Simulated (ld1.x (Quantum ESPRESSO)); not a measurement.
## Pseudopotential generation for Se (Z = 34): RRKJ, PBE, scalar-relativistic.

Input for ld1.x (Quantum ESPRESSO) 7.5:

```
&input
   title='Se', zed=34., rel=1, dft='PBE', iswitch=3,
   config='[Ar] 3d10 4s2 4p3.5',
   nld=2, rlderiv=1.70, eminld=-4.0, emaxld=5.0, deld=0.02
 /
 &inputp
   pseudotype=2, tm=.false., lloc=-1, rcloc=1.25,
   nlcc=.true., new_core_ps=.true.,
   file_pseudopw='Se.UPF', file_wfcaegen='ae.wfc', file_wfcncgen='nc.wfc', file_beta='beta', file_chi='chi'
 /
2
4S  1  0   2.00   0.00  1.55  1.55  0.0
4P  2  1   3.50   0.00  1.50  1.50  0.0
 &test
   configts(1)='4s2 4p3.5'
 /
```

Command:

```bash
ld1.x < Se.in > Se.out
```

Resulting log (shortened: banner, matrices, multipoles, cross overlaps and the repeated all-electron block are left out):

```
[... start of the log left out ...]
     normalization and overlap integrals

     s(1S/1S) =  1.000000  <r> =   0.0441  <r2> =    0.0026  r(max) =   0.0287
     s(2S/2S) =  1.000000  <r> =   0.1959  <r2> =    0.0453  r(max) =   0.1651
     s(2P/2P) =  1.000000  <r> =   0.1711  <r2> =    0.0359  r(max) =   0.1318
     s(3S/3S) =  1.000000  <r> =   0.5740  <r2> =    0.3794  r(max) =   0.5021
     s(3P/3P) =  1.000000  <r> =   0.5895  <r2> =    0.4078  r(max) =   0.5021
     s(3D/3D) =  1.000000  <r> =   0.6303  <r2> =    0.4971  r(max) =   0.4544
     s(4S/4S) =  1.000000  <r> =   1.7709  <r2> =    3.5940  r(max) =   1.5085
     s(4P/4P) =  1.000000  <r> =   2.2027  <r2> =    5.6728  r(max) =   1.7747

     ------------------------ End of All-electron run ------------------------

     --------------------- Generating NC pseudopotential ---------------------

      Generating local potential from pseudized AE potential:
      Matching radius rcloc =   1.2500

      Local pseudo, rcloc= 1.251 Estimated cut-off energy=    15.51 Ry

      Computing core charge for nlcc:

       r > 1.15 : true rho core
      Core charge pseudized with two Bessel functions
      Integrated core pseudo-charge :  11.07

      Wfc   4S  rcut= 1.566  Estimated cut-off energy=       50.58 Ry
     l=   0 Node at 0.45436224
      This function has    1 nodes for 0 < r <    1.566

 %%%%%%%%%%%%%%%%%%%%%%%%%%%%%%%%%%%%%%%%%%%%%%%%%%%%%%%%%%%%%%%%%%%%%%%%%%%%%%
     Error in routine compute_phi (1):
     phi has nodes before r_c
 %%%%%%%%%%%%%%%%%%%%%%%%%%%%%%%%%%%%%%%%%%%%%%%%%%%%%%%%%%%%%%%%%%%%%%%%%%%%%%

     stopping ...
```

The run stopped because the RRKJ expansion in Bessel functions gave a pseudo-wave with a node inside its radius.

The run took about 0.66 s on one core of a shared server CPU.
